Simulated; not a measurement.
Reaction (ligand exchange at a B–C bond): `CB(F)CCl` + `BNC` → `BN(C)B(C)F` + `CCl`

Calculated with an electronic-structure code (gas phase, PBE0-D4/def2-TZVP geometries, no zero-point term in ΔE). CBS: MP2 limit from def2 TZ/QZ plus the TZ coupled-cluster correction, frozen cores. This one scheme is used for every species. Functionals use def2-TZVPP. One conformer a species, not always the lowest.

```tsv
level	ΔE (eV)
ωB97M-V	-0.88
PBE	-0.78
HF/def2-TZVPP	-0.95
MP2/def2-TZVPP	-0.93
```

Problem. What does CCSD(T)/CBS give? (Estimate.)

Solution. The calculation gave: -0.91 eV. The listed levels differ from it by 0.03, 0.13, -0.04, -0.02 eV.

Largest T1 diagnostic among the species: 0.012.

From PBE to PBE0 (25 % exact exchange), in def2-TZVPP and without D4, ΔE moves by −0.06 eV. The D4 term adds −0.03 eV with B3LYP and −0.02 eV with PBE0; it sums over pairs of atoms, weighted by their polarisabilities, and B3LYP, whose exchange is more repulsive, gets the larger term.

B3LYP here is the variant with VWN-RPA as its local correlation; programs differ in this.

CCSD(T)/CBS has its own doubt, a few kJ/mol and more with outer-core shells, so smaller differences from it don't rank the levels.

Wall-clock times of runs on species here (5 to 14 atoms): PBE0-D4/def2-TZVPP single point (4 runs), 0.85 to 3.7 s each; CCSD(T)/def2-TZVPP single point (4 runs), 3 s to 19 min each. They ran on 2 to 4 threads of Arm Neoverse V1 or Arm Neoverse V2 (where recorded). Some hosts were shared, so the times are rough. The program was a development build.
